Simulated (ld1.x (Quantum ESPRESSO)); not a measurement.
# Pseudopotential generation for Tb (Z = 65): TM semilocal, LDA (PZ), scalar-relativistic.

ld1.x (Quantum ESPRESSO) 7.5 was run on this input:

```
&input
   title='Tb', zed=65., rel=1, dft='PZ', iswitch=3,
   config='[Xe] 4f9 5d0 6s1.5 6p0.5',
   nld=4, rlderiv=3.65, eminld=-2.0, emaxld=5.0, deld=0.02
 /
 &inputp
   pseudotype=1, tm=.true., lloc=1,
   nlcc=.false.,
   file_pseudopw='Tb.pp', file_wfcaegen='ae.wfc', file_wfcncgen='nc.wfc'
 /
4
6S  1  0   1.50   0.00  2.80  2.80  0.0
5D  3  2   0.00   0.00  2.10  2.10  0.0
4F  4  3   9.00   0.00  1.35  1.35  0.0
6P  2  1   0.50   0.00  3.35  3.35  0.0
 &test
   configts(1)='4f9 5d0 6s1.5 6p0.5'
 /
```

Command:

```bash
ld1.x < Tb.in > Tb.out
```

The program printed (shortened: banner, matrices, multipoles, cross overlaps and the repeated all-electron block are left out):

```
Program LD1 v.7.5
     --------------------------- All-electron run ----------------------------

     Tb
     scalar relativistic calculation

     atomic number is 65.00
     dft =PZ   lsd =0 sic =0 latt =0  beta=0.20 tr2=1.0E-14
     Exchange-correlation= PZ
                           (   1   1   0   0   0   0   0)
     mesh =1263 r(mesh) =  99.54529 a.u. xmin = -7.00 dx = 0.01250
     1 Ry =  13.60569312 eV, c = 137.03599908

     n l     nl                  e(Ry)          e(Ha)          e(eV)
     1 0     1S 1( 2.00)     -3808.3021     -1904.1510    -51814.5891
     2 0     2S 1( 2.00)      -631.4196      -315.7098     -8590.9010
     2 1     2P 1( 6.00)      -561.3084      -280.6542     -7636.9894
     3 0     3S 1( 2.00)      -140.0458       -70.0229     -1905.4203
     3 1     3P 1( 6.00)      -118.4256       -59.2128     -1611.2629
     4 0     4S 1( 2.00)       -27.7377       -13.8689      -377.3911
     4 1     4P 1( 6.00)       -20.6159       -10.3079      -280.4932
     3 2     3D 1(10.00)       -90.1992       -45.0996     -1227.2230
     5 0     5S 1( 2.00)        -3.5548        -1.7774       -48.3649
     5 1     5P 1( 6.00)        -1.8876        -0.9438       -25.6817
     4 2     4D 1(10.00)       -10.8410        -5.4205      -147.4990
     4 3     4F 1( 9.00)        -0.2910        -0.1455        -3.9597
     5 2     5D 1( 0.00)        -0.1476        -0.0738        -2.0087
     6 0     6S 1( 1.50)        -0.3149        -0.1574        -4.2841
     6 1     6P 1( 0.50)        -0.1150        -0.0575        -1.5643

     final scf error:  7.1E-15 reached in  30 iterations

     Etot =  -23402.338171 Ry,  -11701.169086 Ha, -318405.031516 eV

     Ekin =   25183.998557 Ry,   12591.999278 Ha,  342645.755976 eV
     Encl =  -57205.619701 Ry,  -28602.809850 Ha, -778322.106557 eV
     Eh   =    9115.502447 Ry,    4557.751224 Ha,  124022.728956 eV
     Exc  =    -496.219474 Ry,    -248.109737 Ha,   -6751.409891 eV

     normalization and overlap integrals

     s(1S/1S) =  1.000000  <r> =   0.0215  <r2> =    0.0006  r(max) =   0.0136
     s(2S/2S) =  1.000000  <r> =   0.0916  <r2> =    0.0099  r(max) =   0.0772
     s(2P/2P) =  1.000000  <r> =   0.0809  <r2> =    0.0080  r(max) =   0.0632
     s(3S/3S) =  1.000000  <r> =   0.2396  <r2> =    0.0656  r(max) =   0.2205
     s(3P/3P) =  1.000000  <r> =   0.2383  <r2> =    0.0658  r(max) =   0.2150
     s(4S/4S) =  1.000000  <r> =   0.5417  <r2> =    0.3314  r(max) =   0.5031
     s(4P/4P) =  1.000000  <r> =   0.5740  <r2> =    0.3749  r(max) =   0.5289
     s(3D/3D) =  1.000000  <r> =   0.2166  <r2> =    0.0551  r(max) =   0.1761
     s(5S/5S) =  1.000000  <r> =   1.3256  <r2> =    1.9810  r(max) =   1.1772
     s(5P/5P) =  1.000000  <r> =   1.5737  <r2> =    2.8255  r(max) =   1.3507
     s(4D/4D) =  1.000000  <r> =   0.6241  <r2> =    0.4524  r(max) =   0.5491
     s(4F/4F) =  1.000000  <r> =   0.9073  <r2> =    1.1511  r(max) =   0.5561
     s(5D/5D) =  1.000000  <r> =   3.2276  <r2> =   13.1899  r(max) =   2.1183
     s(6S/6S) =  1.000000  <r> =   4.0510  <r2> =   18.6975  r(max) =   3.4063
     s(6P/6P) =  1.000000  <r> =   5.7683  <r2> =   38.2931  r(max) =   4.7737

     ------------------------ End of All-electron run ------------------------

     --------------------- Generating NC pseudopotential ---------------------

      Generating local pot.: lloc=1, matching radius rcloc =   3.3500

      Wfc   6S  rcut= 2.789  Using Troullier-Martins method

      Wfc   5D  rcut= 2.118  Using Troullier-Martins method

      Wfc   4F  rcut= 1.351  Using Troullier-Martins method

     ------------------- End of pseudopotential generation -------------------

     Computing logarithmic derivative in   3.64874
     Computing logarithmic derivative in   3.64874
     Computing the partial wave expansion
     R is outside the sphere for l=    0 j= 0.00
       no projector for channel:   1
     R is outside the sphere for l=    2 j= 0.00
     R is outside the sphere for l=    3 j= 0.00

     ---------------------- Testing the pseudopotential ----------------------

     Tb
     scalar relativistic calculation

     atomic number is 65.00   valence charge is 11.00
     dft =PZ   lsd =0 sic =0 latt =0  beta=0.20 tr2=1.0E-14
     mesh =1263 r(mesh) =  99.54529 xmin = -7.00 dx = 0.01250

     n l     nl             e AE (Ry)        e PS (Ry)    De AE-PS (Ry)
     4 3     4F   1( 9.00)       -0.29103       -0.29103       -0.00000
     3 2     5D   1( 0.00)       -0.14764       -0.14763       -0.00000
     1 0     6S   1( 1.50)       -0.31487       -0.31487       -0.00000
     2 1     6P   1( 0.50)       -0.11498       -0.11498        0.00000

     eps = 1.1E-15  iter = 14

     Etot =  -23402.338171 Ry,  -11701.169086 Ha, -318405.031516 eV
     Etotps =   -88.736389 Ry,     -44.368194 Ha,   -1207.320077 eV

     Ekin =     250.926944 Ry,     125.463472 Ha,    3414.034997 eV
     Encl =    -185.903339 Ry,     -92.951669 Ha,   -2529.343779 eV
     Ehrt =      90.248453 Ry,      45.124226 Ha,    1227.892754 eV
     Ecxc =     -14.828869 Ry,      -7.414434 Ha,    -201.757036 eV
     Epseu=    -229.179578 Ry,    -114.589789 Ha,   -3118.147013 eV

     ---------------------- End of pseudopotential test ----------------------
```

Generation and configuration tests took about 6.8 s on one core of a shared server CPU.
